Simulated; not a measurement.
Sg14+, 92 electrons, occupied as [Rn] 5f6. Method: non-relativistic Kohn-Sham, TPSS, spin-polarised, spherical densities, point nucleus; open shells are filled with parallel spins first (spin-orbit coupling, left out, can overturn this in heavy ions); meta-GGA in the generalised Kohn-Sham scheme; relativity is left out, which matters for an element this heavy; computed with a radial shooting solver on a logarithmic mesh with Libxc functionals.

Radial electron density D(r) = 4 pi r^2 rho(r):

r (bohr)  D(r) (e/bohr)    spin D(r)
0.001277          13.51  -0.00000715
0.001703          21.96   -0.0000117
0.002254          34.22   -0.0000183
0.003006          51.93   -0.0000283
0.003977          74.10   -0.0000417
0.005305          99.87   -0.0000605
0.007019          122.8   -0.0000871
0.009362          136.9    -0.000135
0.01239           137.2    -0.000234
0.01652           130.4    -0.000463
0.02186           135.5    -0.000873
0.02916           165.6    -0.000978
0.03858           198.1      0.00367
0.05145           196.8       0.0388
0.06808           178.1        0.199
0.0908            193.3        0.756
0.1201            198.6         1.98
0.1602            152.7         3.46
0.212             151.9         3.17
0.2828            146.3        0.567
0.3741            77.02        0.892
0.499             59.66         7.30
0.6603            51.42         11.0
0.8806            25.16         6.72
1.165             14.31         1.82
1.554             4.734        0.116
2.056            0.4803     -0.00840
2.743          0.009256    -0.000414

D(r) has 5 maxima, at r = 0.0108, 0.0438, 0.108, 0.245, 0.545 bohr, and minima at 0.0179, 0.0709, 0.184, 0.461 bohr, inside which lie 1.89, 11.40, 31.42, 62.23 electrons.

The calculation behind this took 0.27 s of wall time on one thread (processor not recorded).
